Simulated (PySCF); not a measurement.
Level of theory: PySCF 2.14.0 with PBE-D3(BJ)/def2-TZVP // B3LYP-D3(BJ)/def2-TZVP. Isolated molecules, 0 K electronic values unless said otherwise. One relaxed conformer stands for a flexible species; it need not be the lowest. Delta-SCF ions had no search for a lower state. 

Reference species (SMILES): `C1(CC1)C=C` (C–C–C–C torsion 145°) (neutral, multiplicity 1).

The vertical ionisation energy (Delta-SCF) is 8.79 eV and the HOMO–LUMO gap comes out as 5.17 eV.

Changed species: `COC1CC1` (C–O–C–C torsion 83°) (X = methoxy; the reference has X = vinyl).

What does the change do to the vertical ionisation energy (Delta-SCF) and HOMO–LUMO gap?

the vertical ionisation energy (Delta-SCF) goes up by 0.26 eV, to 9.05 eV; the HOMO–LUMO gap increases by 1.25 eV, to 6.42 eV.
